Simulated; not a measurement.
Minus the highest occupied eigenvalue as an estimate of the ionisation energy, Ga20+ to Ga30+. The LB94 potential has the -1/r tail that LDA and GGA lack but no energy functional. Calculated with a radial shooting solver on a logarithmic mesh with Libxc functionals: Dirac Kohn-Sham, LB94 model potential, spin-unpolarised, spherical densities, finite nucleus; open shells fill j = l - 1/2 first; Fermi nuclear charge, rms radius 3.9973 fm.

species,configuration,HOMO,-e(HOMO) (eV),<r> (bohr),"IE, NIST (eV)",kind
Ga20+,[Ne] 3s1,3s1/2,811.43,0.530,807.31,semi-emp.
Ga21+,[Ne],2p3/2,1990.4,0.188,2010,semi-emp.
Ga22+,[He] 2s2 2p5,2p3/2,2113.0,0.185,2129,semi-emp.
Ga23+,[He] 2s2 2p4,2p3/2,2238.2,0.182,2258,semi-emp.
Ga24+,[He] 2s2 2p3,2p3/2,2365.9,0.179,2391,semi-emp.
Ga25+,[He] 2s2 2p2,2p1/2,2529.2,0.173,2544,semi-emp.
Ga26+,[He] 2s2 2p1,2p1/2,2663.0,0.171,2683,semi-emp.
Ga27+,[He] 2s2,2s1/2,2858.8,0.200,2868,semi-emp.
Ga28+,[He] 2s1,2s1/2,2973.0,0.198,2984.4,theory
Ga29+,[He],1s1/2,12644.8,0.0482,12696.6,theory
Ga30+,1s1,1s1/2,13111.6,0.0477,13239.5,theory

Reference values: NIST Atomic Spectra Database (exp. = measured, semi-emp. = semi-empirical, theory = theoretical value adopted there). Spin polarisation and multiplet splitting are left out.

Beside tabulated values, note that spin-unpolarised runs miss the spin-polarisation part of the exchange energy of open shells.

Time and hardware: 11 timed runs behind this needed 0.01 to 0.05 s of wall time each (median 0.04 s), on one thread (processor not recorded).
